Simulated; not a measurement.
Reactions of CH5AlOS (`C[O][AlH][SH]`).

Computed with an electronic-structure code on PBE0-D4/def2-TZVP structures; ΔE is electronic, products minus reactants. CCSD(T)/CBS is the MP2 limit (def2-TZVPP, def2-QZVPP) plus CCSD(T) − MP2 in def2-TZVPP, frozen cores. This one scheme is used for every species, atoms too. Open shells (•) are unrestricted, without spin–orbit coupling. Spin–orbit coupling would lower the free atoms: a little for Al, C, Cl, O, S. For Br, Se outer-core shells are correlated without core-valence functions, so the limit isn't a true one: a few kJ/mol of doubt a bond, and 10 to 20 or more in all where bonds break to atoms. Scalar relativity is left out up to krypton. Each species was taken in one conformer, which may not be the lowest.

Order these by ΔE at CCSD(T)/CBS, lowest first. (Best estimate.)
A. `C[O][AlH][SH]` + `F[SiH2]C(F)[SiH3]` → `F[CH]([SiH3])[AlH][SH]` + `CO[SiH2]F`
B. `C[O][AlH][SH]` + H₂Se → `C[O][AlH][SeH]` + H₂S
C. `C[O][AlH][SH]` + `C[SiH](O)Br` → `[SH][AlH][Br]` + `CO[SiH](C)O`
D. `C[O][AlH][SH]` + `C=CB(N)[SiH2]F` → `C[O][AlH][NH2]` + `C=CB(S)[SiH2]F`
E. `C[O][AlH][SH]` → `[AlH2][SH]` + `C=O`
F. `C[O][AlH][SH]` → `C[O][Al][SH]`• + H•
G. `C[O][AlH][SH]` + Cl• → `C[O][Al][SH]`• + HCl
H. `C[O][AlH][SH]` → Al• + C• + 5 H• + O• + S•

G (-78.6 kJ/mol), C (-36.1 kJ/mol), B (-8.9 kJ/mol), A (+15.5 kJ/mol), D (+61.2 kJ/mol), E (+241.8 kJ/mol), F (+372.0 kJ/mol), H (+3120.5 kJ/mol).

Largest T1 diagnostic: 0.018, for Al•.

Wall-clock times of runs on species here (2 to 13 atoms): PBE0-D4/def2-TZVPP single point (17 runs), 0.2 to 13 s each on 2 to 4 threads, plus one NVIDIA H100 GPU for one of the runs; PBE0-D4/def2-TZVP vibrational analysis (10 runs), 1.5 s to 2.1 min each on 2 to 4 threads. They ran on various AMD EPYC and Arm Neoverse processors (where recorded). Some hosts and some GPUs were shared, and the program was a development build.
